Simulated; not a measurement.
**Nudged elastic band run: Si₂₀H₈Cl**

Input:

```yaml
crystal:
  lattice:
    - [7.67918, 0.0, 0.0]
    - [0.0, 15.358359, 0.0]
    - [0.0, 0.0, 18.2555]
  atoms:
    - { symbol: H, position: [0.409392, 0.0, 0.054778] }
    - { symbol: H, position: [0.090608, 0.0, 0.054778] }
    - { symbol: H, position: [0.909392, 0.0, 0.054778] }
    - { symbol: H, position: [0.590608, 0.0, 0.054778] }
    - { symbol: H, position: [0.409392, 0.25, 0.054778] }
    - { symbol: H, position: [0.090608, 0.25, 0.054778] }
    - { symbol: H, position: [0.909392, 0.25, 0.054778] }
    - { symbol: H, position: [0.590608, 0.25, 0.054778] }
    - { symbol: H, position: [0.409392, 0.5, 0.054778] }
    - { symbol: H, position: [0.090608, 0.5, 0.054778] }
    - { symbol: H, position: [0.909392, 0.5, 0.054778] }
    - { symbol: H, position: [0.590608, 0.5, 0.054778] }
    - { symbol: H, position: [0.409392, 0.75, 0.054778] }
    - { symbol: H, position: [0.090608, 0.75, 0.054778] }
    - { symbol: H, position: [0.909392, 0.75, 0.054778] }
    - { symbol: H, position: [0.590608, 0.75, 0.054778] }
    - { symbol: Si, position: [0.25, 0.0, 0.1021884] }
    - { symbol: Si, position: [0.75, 0.0, 0.1021884] }
    - { symbol: Si, position: [0.25, 0.25, 0.1021884] }
    - { symbol: Si, position: [0.75, 0.25, 0.1021884] }
    - { symbol: Si, position: [0.25, 0.5, 0.1021884] }
    - { symbol: Si, position: [0.75, 0.5, 0.1021884] }
    - { symbol: Si, position: [0.25, 0.75, 0.1021884] }
    - { symbol: Si, position: [0.75, 0.75, 0.1021884] }
    - { symbol: Si, position: [0.25008499, 0.12511773, 0.17462246] }
    - { symbol: Si, position: [0.74997233, 0.12502549, 0.17263561] }
    - { symbol: Si, position: [0.2500674, 0.37537485, 0.17875655] }
    - { symbol: Si, position: [0.74997753, 0.37468622, 0.17799437] }
    - { symbol: Si, position: [0.24987151, 0.62550461, 0.17266937] }
    - { symbol: Si, position: [0.74980771, 0.62467161, 0.17346662] }
    - { symbol: Si, position: [0.25000788, 0.87434476, 0.17784687] }
    - { symbol: Si, position: [0.75000734, 0.87527756, 0.17922607] }
    - { symbol: Si, position: [-0.00318113, 0.12360063, 0.24454783] }
    - { symbol: Si, position: [0.50329879, 0.1236749, 0.24466502] }
    - { symbol: Si, position: [-0.0008449, 0.37661418, 0.25445159] }
    - { symbol: Si, position: [0.50089694, 0.37662656, 0.25454288] }
    - { symbol: Si, position: [0.0015322, 0.62214149, 0.24497478] }
    - { symbol: Si, position: [0.49810333, 0.62213726, 0.24503354] }
    - { symbol: Si, position: [0.00169894, 0.87588709, 0.25464653] }
    - { symbol: Si, position: [0.49832453, 0.87591444, 0.25463723] }
    - { symbol: Si, position: [0.01788879, 0.00420723, 0.3255565] }
    - { symbol: Si, position: [0.48206623, 0.00419634, 0.32559945] }
    - { symbol: Si, position: [-0.00260952, 0.2462756, 0.32281531] }
    - { symbol: Si, position: [0.50259977, 0.24633984, 0.3230257] }
    - { symbol: Si, position: [-0.01296476, 0.50477834, 0.32577994] }
    - { symbol: Si, position: [0.51299855, 0.50479313, 0.32590856] }
    - { symbol: Si, position: [0.00627564, 0.74599521, 0.3245365] }
    - { symbol: Si, position: [0.49404003, 0.74602355, 0.32451158] }
    - { symbol: Si, position: [0.24992115, 0.03815588, 0.40841188] }
    - { symbol: Si, position: [0.74997476, 0.04930683, 0.36323914] }
    - { symbol: Si, position: [0.24993529, 0.18178061, 0.36352754] }
    - { symbol: Si, position: [0.75014405, 0.20069515, 0.38618085] }
    - { symbol: Si, position: [0.24993224, 0.5378935, 0.38567105] }
    - { symbol: Si, position: [0.75013074, 0.53574699, 0.40519066] }
    - { symbol: Si, position: [0.25018839, 0.69398104, 0.38363483] }
    - { symbol: Si, position: [0.7501392, 0.68191573, 0.36756904] }
    - { symbol: Cl, position: [0.24927244, 0.49081915, 0.49302209] }
    - { symbol: Cl, position: [-0.24918723, 0.23767287, 0.49598599] }
basis:
  ecutwfc: 420.0
kpoints:
  mp_grid: { grid: [2, 1, 1] }
hamiltonian:
  xc: pbe
  dispersion: d3bj
  pseudopotentials: { kind: paw, paw: { folder: soft_1 } }
scf:
  occupations: { method: fermi_dirac, width: 0.02 }
  lower_state_search: "off"
neb:
  images: 5
  f_tol: 0.05
  initial_path: idpp
  max_iterations: 39
  spring: 1.0
  constraints:
    - { sites: [0, 1, 2, 3, 4, 5, 6, 7, 8, 9, 10, 11, 12, 13, 14, 15, 16, 17, 18, 19, 20, 21, 22, 23] }
  final_atoms:
    - { symbol: H, position: [0.40939202, 0.0, 0.05477801] }
    - { symbol: H, position: [0.09060798, 0.0, 0.05477801] }
    - { symbol: H, position: [0.90939201, 0.0, 0.05477801] }
    - { symbol: H, position: [0.59060798, 0.0, 0.05477801] }
    - { symbol: H, position: [0.40939202, 0.25, 0.05477801] }
    - { symbol: H, position: [0.09060798, 0.25, 0.05477801] }
    - { symbol: H, position: [0.90939201, 0.25, 0.05477801] }
    - { symbol: H, position: [0.59060798, 0.25, 0.05477801] }
    - { symbol: H, position: [0.40939202, 0.50000001, 0.05477801] }
    - { symbol: H, position: [0.09060798, 0.50000001, 0.05477801] }
    - { symbol: H, position: [0.90939201, 0.50000001, 0.05477801] }
    - { symbol: H, position: [0.59060798, 0.50000001, 0.05477801] }
    - { symbol: H, position: [0.40939202, 0.75000001, 0.05477801] }
    - { symbol: H, position: [0.09060798, 0.75000001, 0.05477801] }
    - { symbol: H, position: [0.90939201, 0.75000001, 0.05477801] }
    - { symbol: H, position: [0.59060798, 0.75000001, 0.05477801] }
    - { symbol: Si, position: [0.25, 0.0, 0.10218838] }
    - { symbol: Si, position: [0.75, 0.0, 0.10218838] }
    - { symbol: Si, position: [0.25, 0.25, 0.10218838] }
    - { symbol: Si, position: [0.75, 0.25, 0.10218838] }
    - { symbol: Si, position: [0.25, 0.50000001, 0.10218838] }
    - { symbol: Si, position: [0.75, 0.50000001, 0.10218838] }
    - { symbol: Si, position: [0.25, 0.75000001, 0.10218838] }
    - { symbol: Si, position: [0.75, 0.75000001, 0.10218838] }
    - { symbol: Si, position: [0.25, 0.12534378, 0.17234437] }
    - { symbol: Si, position: [0.75, 0.12534614, 0.17235842] }
    - { symbol: Si, position: [0.25, 0.37382587, 0.17749409] }
    - { symbol: Si, position: [0.75, 0.37493836, 0.17875406] }
    - { symbol: Si, position: [0.25, 0.6252924, 0.17387475] }
    - { symbol: Si, position: [0.75, 0.62421059, 0.17562091] }
    - { symbol: Si, position: [0.25, 0.87557867, 0.17854874] }
    - { symbol: Si, position: [0.75, 0.87551726, 0.17848369] }
    - { symbol: Si, position: [7.054e-05, 0.12149527, 0.24332452] }
    - { symbol: Si, position: [0.49992946, 0.12149527, 0.24332452] }
    - { symbol: Si, position: [0.00224263, 0.37522576, 0.25406268] }
    - { symbol: Si, position: [0.49775737, 0.37522576, 0.25406268] }
    - { symbol: Si, position: [0.00328947, 0.62233288, 0.24749657] }
    - { symbol: Si, position: [0.49671053, 0.62233288, 0.24749657] }
    - { symbol: Si, position: [0.00011424, 0.88007797, 0.25445683] }
    - { symbol: Si, position: [0.49988576, 0.88007797, 0.25445683] }
    - { symbol: Si, position: [6.086e-05, 0.00731572, 0.32746635] }
    - { symbol: Si, position: [0.49993914, 0.00731572, 0.32746635] }
    - { symbol: Si, position: [0.00083, 0.24515896, 0.32433447] }
    - { symbol: Si, position: [0.49917, 0.24515896, 0.32433447] }
    - { symbol: Si, position: [0.02374894, 0.50115143, 0.32776418] }
    - { symbol: Si, position: [0.47625106, 0.50115143, 0.32776418] }
    - { symbol: Si, position: [0.00333443, 0.74988928, 0.32210028] }
    - { symbol: Si, position: [0.49666557, 0.74988928, 0.32210028] }
    - { symbol: Si, position: [0.25, 0.0313841, 0.40162096] }
    - { symbol: Si, position: [0.75, 0.03248215, 0.40125265] }
    - { symbol: Si, position: [0.25, 0.17550335, 0.36607555] }
    - { symbol: Si, position: [0.75, 0.17641174, 0.365246] }
    - { symbol: Si, position: [0.25, 0.55232967, 0.4138385] }
    - { symbol: Si, position: [0.75, 0.54557469, 0.35923007] }
    - { symbol: Si, position: [0.25, 0.70146675, 0.37905973] }
    - { symbol: Si, position: [0.75, 0.69586021, 0.37299028] }
    - { symbol: Cl, position: [0.04986758, 0.54527012, 0.49922869] }
    - { symbol: Cl, position: [0.45013242, 0.54527012, 0.49922869] }
  order_check: true
```

Launched with:

```bash
$ dft run input.yaml --threads 4 --pin off --max-ram 10240MiB --backend cpu --events-out ev --progress --plain --runs-dir out
```

Output, in part (warnings, iteration lines):

```
WARN: dispersion: an atom stands within reach of a switch of its C6 between two reference coordination numbers of its element: through that C6 alone, e_disp changes by 0.025 eV or more while the distances to its neighbours run over a stretch of 0.05 Å that contains this geometry (sites counted from …
NEB end point (image 0): max|allowed force component| = 2.446e-2 eV/Å (the criterion of neb.relax_end_points is 1.000e-2)
NEB end point (image 6): max|allowed force component| = 1.805e-2 eV/Å (the criterion of neb.relax_end_points is 1.000e-2)
NEB iter   1: max|band force component| = 1.319e0 eV/Å  barrier→ = 4.2095 eV  barrier← = 2.1123 eV  Δτ_max = 0.2000 Å  (143 SCF iters)
NEB iter   2: max|band force component| = 1.018e0 eV/Å  barrier→ = 3.8058 eV  barrier← = 1.7087 eV  Δτ_max = 0.2000 Å  (67 SCF iters)
NEB iter   3: max|band force component| = 1.068e0 eV/Å  barrier→ = 3.5785 eV  barrier← = 1.4813 eV  Δτ_max = 0.2000 Å  (70 SCF iters)
NEB iter   4: max|band force component| = 3.310e0 eV/Å  barrier→ = 3.4756 eV  barrier← = 1.3784 eV  Δτ_max = 0.1013 Å  (70 SCF iters)
NEB iter   5: max|band force component| = 1.069e0 eV/Å  barrier→ = 3.4193 eV  barrier← = 1.3222 eV  Δτ_max = 0.2000 Å  (67 SCF iters)
NEB iter   6: max|band force component| = 1.426e0 eV/Å  barrier→ = 3.2762 eV  barrier← = 1.1790 eV  Δτ_max = 0.2000 Å  (63 SCF iters)
NEB iter   7: max|band force component| = 1.657e0 eV/Å  barrier→ = 3.0907 eV  barrier← = 0.9935 eV  Δτ_max = 0.2000 Å  (60 SCF iters)
NEB iter   8: max|band force component| = 1.938e0 eV/Å  barrier→ = 2.8565 eV  barrier← = 0.7593 eV  Δτ_max = 0.2000 Å  (58 SCF iters)
[... lines left out ...]
NEB iter  33: max|band force component| = 6.993e-1 eV/Å  barrier→ = 2.0495 eV  barrier← = -0.0477 eV  CI = image 5  Δτ_max = 0.0510 Å  (46 SCF iters)
```

The run was cut off at its time limit. The band force fell under the threshold earlier too, but the program's further tests of the path sent the band on. The band didn't meet its force threshold, so its energies are provisional: the largest band force was still 0.70 eV/Å, and over the last iterations the top moved between 2.10 and 2.19 eV. Neighbouring images lie up to 2.3 Å apart, so the band is torn or far too coarse. Limits of this set-up: coarse k mesh, thin slab, slab without dipole correction, a typed lattice constant that wasn't relaxed here.

Final band (atoms are numbered from 1 in the order of the input):

```csv
image,path coordinate (Å),energy (eV),Si52–Cl58 (Å),Si53–Cl58 (Å)
0,0.00,0.00,2.08,6.33
1,2.28,1.31,2.37,5.41
2,4.56,0.14,4.43,4.78
3,6.83,0.76,4.58,3.75
4,9.11,1.29,5.75,2.12
5,11.38,2.05,6.58,2.10
6,12.77,2.10,6.59,2.19
```

Time of the run: 73 min on 4 threads of Arm Neoverse V1, with other jobs on the host, peak memory 8 GiB.
